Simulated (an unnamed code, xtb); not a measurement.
One start, two levels: Ga2Br2, start arrangement: two intended bridges, planar ring.

```xyz
4

Ga    -0.5609    -1.1889    -1.2514
Ga     0.5609     1.1889     1.2514
Br    -0.0993     1.3835    -1.2699
Br     0.0993    -1.3835     1.2699
```
Charge 0, spin multiplicity 1.

With GFN2-xTB in xtb 6.7.1 the first stationary point (minimum) lies 5.94 kcal/mol below the start; the network of the start is kept, and the end is planar, 4 bonds (2 Br with 2 neighbours, 2 Ga with 2 neighbours), SMILES [Ga]1<-[Br][Ga]<-[Br]1; point group D2h.

Problem. What does PBE-D3(BJ)/def2-TZVP, restricted (unnamed code) give from the same start?

Solution. The same connectivity: the first stationary point (very flat minimum (lowest mode 10 cm⁻¹; its symmetry is not resolved)) lies 1.15 kcal/mol below the start; the network of the start is kept, and the end is planar, 4 bonds (2 Br with 2 neighbours, 2 Ga with 2 neighbours), SMILES [Ga]1<-[Br][Ga]<-[Br]1; point group D2h.
Bond lengths (Å): Ga1–Br3 2.686, Ga1–Br4 2.686, Ga2–Br3 2.686, Ga2–Br4 2.686; angles (°): Br3–Ga1–Br4 90.0, Br3–Ga2–Br4 90.0, Ga1–Br3–Ga2 90.0, Ga1–Br4–Ga2 90.0.  Bonds are judged by distance (1.2 times the sum of covalent radii, 1.32 for bridging hydrogen, 1.5 where pieces are held stiffly; atoms across a flat four-ring of two O, N, S or halogen bridges, and doubly bridged s-block atoms, are not joined).
